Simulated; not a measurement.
`NC[SiH]([SiH3])S` + `OCO` → `OC(O)[SiH3]` + `NC[SiH2]S`  (formal exchange of groups at the Si–Si bond)

Computed with an electronic-structure code on PBE0-D4/def2-TZVP structures; ΔE is electronic, products minus reactants. CCSD(T)/CBS adds triple-zeta CCSD(T) − MP2 to the extrapolated MP2 energy (def2 sets, frozen cores). This one scheme is used for every species. DFT in def2-TZVPP. Each species was taken in one conformer, which may not be the lowest.

```
             level  ΔE (kJ/mol)
            PBE-D4         45.5
         r2SCAN-D4         38.9
           ωB97X-V         34.6
           ωB97M-V         29.8
               PBE         42.1
            r2SCAN         37.7
   CCSD/def2-TZVPP         34.8
CCSD(T)/def2-TZVPP         36.0
```

(1) What does CCSD(T)/CBS give? (Estimate.)

Largest T1 diagnostic among the species: 0.012.

Answers

(1) The calculation gave: +35.8 kJ/mol. The listed levels differ from it by 9.7, 3.1, -1.2, -6.0, 6.3, 1.9, -1.0, 0.2 kJ/mol.

The D4 term adds +5.5 kJ/mol with B3LYP and +3.5 kJ/mol with PBE0; it sums over pairs of atoms, weighted by their polarisabilities, and B3LYP, whose exchange is more repulsive, gets the larger term. In def2-TZVPP, CCSD(T) changes the Hartree–Fock value by +7.6 kJ/mol (the triples alone add +1.2 kJ/mol) and MP2 changes it by +5.8 kJ/mol.

B3LYP here is the variant with VWN-RPA as its local correlation; programs differ in this.

CCSD(T)/CBS has its own doubt, a few kJ/mol and more with outer-core shells, so smaller differences from it don't rank the levels.

Wall times of runs on species here (7 to 14 atoms): PBE-D4/def2-TZVPP single point (4 runs), 1.1 to 3.3 s each on 2 to 4 threads, plus one NVIDIA H100 GPU for one of the runs; PBE0-D4/def2-TZVP vibrational analysis, 2.6 min on 2 threads. They ran on AMD EPYC 7R13 or Arm Neoverse V1. The hosts and some GPUs were shared with other jobs. The program was a development build.
